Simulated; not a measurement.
Ds I, 110 electrons, occupied as [Hg] 5f14 6p5.5 6d9.5 7s1 (fractional occupations, a model configuration). Calculated with a radial shooting solver on a logarithmic mesh with Libxc functionals: scalar-relativistic Kohn-Sham, RPBE, spin-polarised, spherical densities, point nucleus; open shells are filled with parallel spins first (spin-orbit coupling, left out, can overturn this in heavy ions).

Local quantities along the radius. ELF = 1/(1 + alpha^2) is the electron localisation function; alpha = (tau - tau_W)/tau_unif compares the Pauli kinetic energy density with that of the uniform gas (summed over spins); 4 pi r^2 rho is in e/bohr; r v_xc is r times the local exchange-correlation potential of spin up (hartree bohr); s = |grad rho|/(2 (3 pi^2)^(1/3) rho^(4/3)) is the reduced gradient. tau is taken from the large components.

r (bohr)    ELF    alpha  4 pi r^2 rho   r v_xc       s
0.001004  1.000  0.01742         63.82  -0.2169  0.9807
0.001371  0.999  0.02332         84.91  -0.2487  0.8696
0.001873  0.999  0.03296         109.5  -0.2879  0.7943
0.002559  0.998  0.05000         135.3  -0.3332  0.7513
0.003496  0.993  0.08311         157.9  -0.3814  0.7387
0.004776  0.977   0.1546         171.3  -0.4278  0.7541
0.006524  0.905   0.3240         170.0  -0.4654  0.7866
0.008913  0.659   0.7190         156.0  -0.4886  0.7881
0.01218   0.369    1.307         144.1  -0.5037  0.6437
0.01664   0.378    1.282         157.0  -0.5713  0.3777
0.02273   0.634   0.7606         198.9  -0.7228  0.2857
0.0313    0.755   0.5697         229.4  -0.8535  0.3788
0.04276   0.569   0.8698         205.9  -0.8873  0.4804
0.05841   0.348    1.369         181.3  -0.8998  0.3202
0.0798    0.599   0.8184         216.6   -1.129  0.2023
0.109     0.656   0.7237         213.2   -1.251  0.3711
0.1489    0.340    1.393         155.9   -1.171  0.3286
0.2035    0.607   0.8051         173.5   -1.443  0.1786
0.278     0.642   0.7462         140.2   -1.495  0.4360
0.3798    0.290    1.565         73.09   -1.234  0.3807
0.5188    0.628   0.7703         72.08   -1.500  0.2402
0.7088    0.546   0.9126         50.71   -1.468  0.4477
0.9683    0.439    1.131         27.07   -1.325  0.4869
1.333     0.526   0.9495         15.20   -1.266  0.5425
1.822     0.474    1.054         7.651   -1.155  0.6967
2.489     0.377    1.285         3.199   -1.008  0.9825
3.4       0.206    1.963        0.9558  -0.7195   1.677
4.645     0.046    4.569        0.1774  -0.5326   3.295
6.346     0.003    17.87       0.01742  -0.3912   8.507
8.669     0.000    142.6     0.0006579  -0.1394   29.93

On this mesh the ELF has minima near r = 0.014, 0.058, 0.15, 0.38, 0.97 bohr, which separate the shells, and maxima near 0.031 (0.75), 0.093 (0.69), 0.24 (0.70), 0.61 (0.64), 1.3 (0.53).

Run time: the run behind this needed 0.58 s of wall time on one thread of Arm Neoverse N1. The host was shared with other jobs, which can slow a run.
